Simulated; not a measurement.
Reaction (ligand exchange at a B–C bond): `BC(F)CCl` + `CC(C)N` → `BNC(C)C` + `FCCCl`

Isolated molecules relaxed with PBE0-D4/def2-TZVP; ΔE leaves out vibrations. CBS: MP2 limit from def2 TZ/QZ plus the TZ coupled-cluster correction, frozen cores. This one scheme is used for every species. Functionals use def2-TZVPP. Each species was taken in one conformer, which may not be the lowest.

`BC(F)CCl`:

```xyz
10

B     1.026   -0.788   -0.801
C     0.263   -0.197    0.423
F    -0.084   -1.140    1.377
C    -0.938    0.652    0.086
Cl   -1.527    1.588    1.483
H     1.397   -1.921   -0.799
H     1.290   -0.057   -1.708
H     1.023    0.466    0.884
H    -1.768    0.031   -0.247
H    -0.683    1.365   -0.697
```

`CC(C)N`:

Cartesian coordinates in Å:
```
C 0.767 0.462 -1.062
C -0.328 0.137 -0.062
C -0.250 -1.308 0.395
N -0.179 1.007 1.099
H 0.705 1.503 -1.390
H 1.749 0.309 -0.606
H 0.689 -0.173 -1.947
H -1.299 0.279 -0.567
H -0.356 -1.992 -0.450
H -1.042 -1.538 1.113
H 0.711 -1.496 0.880
H -0.254 1.980 0.826
H -0.914 0.830 1.772
```

`BNC(C)C`:

```xyz
15

B     0.293    1.124    1.973
N     0.513    0.229    0.943
C    -0.278    0.058   -0.263
C     0.556    0.347   -1.501
C    -0.890   -1.333   -0.315
H    -0.647    1.865    1.907
H     1.047    1.133    2.904
H     1.303   -0.400    0.992
H    -1.083    0.796   -0.199
H    -0.045    0.250   -2.408
H     0.968    1.357   -1.464
H     1.390   -0.358   -1.578
H    -1.508   -1.518    0.565
H    -1.511   -1.452   -1.206
H    -0.108   -2.098   -0.350
```

`FCCCl`:

```xyz
8

F     0.803   -0.902    1.360
C     0.562    0.159    0.509
C    -0.540   -0.234   -0.444
Cl   -0.866    1.120   -1.545
H     1.483    0.386   -0.033
H     0.270    1.025    1.107
H    -1.461   -0.459    0.093
H    -0.251   -1.095   -1.046
```

```tsv
level	ΔE (kcal/mol)
ωB97M-V	-39.2
r2SCAN	-39.4
PBE0	-39.5
HF/def2-TZVPP	-38.9
```

Q: What does CCSD(T)/CBS give? (Estimate.)

A: The calculation gave: -39.7 kcal/mol. The listed levels differ from it by 0.5, 0.3, 0.2, 0.8 kcal/mol.

Largest T1 diagnostic among the species: 0.011.

In def2-TZVPP, CCSD(T) changes the Hartree–Fock value by −1.3 kcal/mol (the triples alone add −0.4 kcal/mol) and MP2 changes it by −1.9 kcal/mol.

CCSD(T)/CBS has its own doubt, a few kJ/mol and more with outer-core shells, so smaller differences from it don't rank the levels.

Wall-clock times of runs on species here (8 to 15 atoms): PBE0-D4/def2-TZVPP single point (4 runs), 2.1 to 2.8 s each on 2 to 4 threads; B97M-V/def2-TZVPP single point (3 runs), 3 to 8.5 s each on 4 threads; wB97M-V/def2-TZVPP single point (4 runs), 8 to 11 s each on 2 to 4 threads; PBE0-D4/def2-TZVP relaxation (4 runs), 14 to 34 s each on 2 to 4 threads; PBE0-D4/def2-TZVP vibrational analysis (3 runs), 64 s to 2.9 min each on 4 threads; CCSD(T)/def2-TZVPP single point (4 runs), 2.2 s to 11 min each on 2 to 4 threads, plus one NVIDIA H100 GPU for one of the runs. They ran on various AMD EPYC and Arm Neoverse processors (where recorded). Some hosts and some GPUs were shared with other jobs. The program was a development build.
